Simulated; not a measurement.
Total energies of Ti(NEt2)F3 (C4H10F3NTi) from the program at PBE-D4/def2-SVP, gas phase (1 Eh = 27.2114 eV = 2625.5 kJ/mol). The reference geometry is relaxed at r2SCAN-D4/def2-SVP.

| state | geometry | energy (Eh) |
| --- | --- | --- |
| charge 0 singlet | reference | -1361.19821 |
| charge -1 doublet | reference | -1361.17805 |
| free Ti atom (triplet) | – | -848.99121 |
| free N atom (quartet) | – | -54.46658 |
| free C atom (triplet) | – | -37.75124 |
| free H atom (doublet) | – | -0.49863 |
| free F atom (doublet) | – | -99.53976 |

**Question.** Work out the vertical electron affinity, to the doublet.

**Answer.** E(charge 0 singlet) − E(charge -1 doublet) = -1361.19821 − (-1361.17805) = -0.02016 Eh = -0.55 eV; negative, so the extra electron isn't bound. The basis lacks diffuse functions, which makes affinities too small.

**Question.** What is the binding energy per atom against free atoms?

**Answer.** Atoms: 1 × (-848.99121) + 1 × (-54.46658) + 4 × (-37.75124) + 10 × (-0.49863) + 3 × (-99.53976) = -1358.06833 Eh. Binding: -1358.06833 − (-1361.19821) = 3.12988 Eh = 85.17 eV, or 4.48 eV for each of 19 atoms (no zero-point energy, no counterpoise term).

At PBE-D4/def2-SVP the highest occupied level of the charge -1 doublet lies above zero (up to 3.14 eV). By energy differences it is unbound by 0.55 eV (vertical, to the charge 0 singlet, at PBE-D4/def2-SVP) and held by the finite basis. At PBE-D4/def2-SVP the gap within one spin of the charge -1 doublet nearly closes, so an electron or hole may be smeared out by delocalisation error.

Cost: of two timed runs behind this (PBE-D4/def2-SVP single point; inputs of 19 atoms), the shorter took 3.8 s of wall time and the longer 12 s, on 4 threads of Arm Neoverse V2. Launch command: `dft run in.yaml --threads 4 --pin off --events-out ev --progress --plain --max-ram 4787MiB`. The hosts were shared with other jobs. The program was a development build.
